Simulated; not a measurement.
`OC[SiH](O)[SiH3]` + `Cl[SiH]1CN1` → `[SiH3][C@@H]1N[Si@H]1Cl` + `OC[SiH2]O`  (formal exchange of groups at the Si–Si bond)

Computed with an electronic-structure code on PBE0-D4/def2-TZVP structures; ΔE is electronic, products minus reactants. CBS: MP2 limit from def2 TZ/QZ plus the TZ coupled-cluster correction, frozen cores. DFT in def2-TZVPP. B3LYP here is the variant with VWN-RPA as its local correlation; programs differ in this. Each species was taken in one conformer, which may not be the lowest.

(1) Is it downhill or uphill in electronic energy at CCSD(T)/CBS, and by how much? (Estimate.)

(2) What do these levels give: ωB97X-V, ωB97M-V, PBE0, B3LYP, SCS-MP2/def2-TZVPP, CCSD/CBS(def2)? (Best estimate.)

Largest T1 diagnostic among the species: 0.012.

Answers

(1) The program gave: Downhill: ΔE = -0.10 eV.

(2) Computed: ωB97X-V -0.05, ωB97M-V -0.12, PBE0 0.04, B3LYP -0.04, SCS-MP2/def2-TZVPP -0.18, CCSD/CBS(def2) -0.10 eV.

From PBE to PBE0 (25 % exact exchange), in def2-TZVPP and without D4, ΔE moves by −0.04 eV.

Wall-clock times of runs on species here: PBE0-D4/def2-TZVP vibrational analysis (3 runs), 2.3 to 2.9 min each. They ran on 2 to 4 threads of Arm Neoverse V1 or Intel Xeon Platinum 8259CL (where recorded). Some shared hosts; development build.
